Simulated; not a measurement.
Cost and result for the atomization energy of C3BF9O3, SMILES `FC(F)(F)OB(OC(F)(F)F)OC(F)(F)F` (16 atoms, 15 bonds).

| atom | x (Å) | y (Å) | z (Å) |
| --- | --- | --- | --- |
| F1 | 2.382 | -0.809 | -2.408 |
| C2 | 1.143 | -0.838 | -1.957 |
| F3 | 0.351 | -0.264 | -2.855 |
| F4 | 0.771 | -2.105 | -1.820 |
| O5 | 1.110 | -0.180 | -0.772 |
| B6 | 0.000 | 0.000 | 0.000 |
| O7 | -1.201 | -0.502 | -0.406 |
| C8 | -2.369 | -0.387 | 0.274 |
| F9 | -2.714 | 0.885 | 0.437 |
| F10 | -2.294 | -0.957 | 1.471 |
| F11 | -3.311 | -0.994 | -0.424 |
| O12 | 0.091 | 0.682 | 1.178 |
| C13 | 1.226 | 1.225 | 1.683 |
| F14 | 0.928 | 1.801 | 2.832 |
| F15 | 2.154 | 0.299 | 1.900 |
| F16 | 1.733 | 2.142 | 0.867 |

The species carries charge 0 and has multiplicity 1. The structure was optimised at the PBE0-D4/def2-TZVP level. It is one conformer, not always the lowest. Program: an electronic-structure code. All runs use 11 threads of an AMD EPYC 7R13 on a shared host and a whole NVIDIA H100 80 GB. Times are those of one run each, without the atoms' runs, and a repeat can differ threefold. Electronic energies, without spin–orbit coupling; frozen cores. CCSD(T)/CBS adds CCSD(T) − MP2 in def2-TZVPP to the MP2 limit, and its time is that of the two runs behind it. T1 = 0.012. HSE06 is the plane-wave form, built on full-range PBE exchange.

CCSD(T)/CBS is a level of theory with its own doubt, some kJ/mol a heavy atom from the limit and from the frozen cores, so smaller differences don't rank the functionals.

| level | functions | wall time | atomization (kcal/mol) | difference from CCSD(T)/CBS | per bond |
| --- | --- | --- | --- | --- | --- |
| LDA (SPW92)/def2-TZVPP | 496 | 1.8 s | 2154.1 | 423.6 | 28.2 |
| PBE0-D4/def2-TZVPP | 496 | 1.9 s | 1746.9 | 16.4 | 1.1 |
| BLYP-D4/def2-TZVPP | 496 | 1.9 s | 1742.3 | 11.8 | 0.8 |
| CAM-B3LYP-D4/def2-TZVPP | 496 | 2.1 s | 1749.4 | 18.9 | 1.3 |
| r2SCAN-D4/def2-TZVPP (with forces) | 496 | 2.2 s | 1757.0 | 26.5 | 1.8 |
| B97M-V/def2-TZVPP | 496 | 2.4 s | 1738.1 | 7.6 | 0.5 |
| HSE06-D4/def2-TZVPP | 496 | 2.4 s | 1749.4 | 18.9 | 1.3 |
| PBE-QIDH/def2-TZVPP | 496 | 2.8 s | 1725.7 | -4.8 | -0.3 |
| RPA@PBE/def2-TZVPP | 496 | 2.9 s | 1539.7 | -190.8 | -12.7 |
| MP2/def2-QZVPP | 912 | 4.2 s | 1813.7 | 83.2 | 5.5 |
| CCSD(T)/def2-SVP | 224 | 4.5 s | 1656.2 | -74.3 | -5.0 |
| CCSD(T)/def2-TZVPP | 496 | 71 s | 1678.7 | -51.8 | -3.5 |
| CCSD(T)/CBS(def2) | – | 75 s | 1730.5 | 0.0 | 0.0 |

At CCSD(T), def2-SVP lies −74.3 kcal/mol from the extrapolated value and def2-TZVPP −51.8 kcal/mol: correlation converges slowly with the basis, and small sets miss more of it in the bonded molecule than in its fragments. From PBE to PBE0 (25 % exact exchange), in def2-TZVPP and without D4, the atomization energy moves by −79.3 kcal/mol: exact exchange takes away binding that semilocal exchange gives to molecules. Leaving LDA and LC-ωPBE aside and taking each functional with its dispersion term where it has one, the values, not all of them listed here, spread over 215.4 kcal/mol, from BHLYP-D4 to PBE-D4. LDA lies +336.5 kcal/mol from PBE without D4, its usual overbinding.
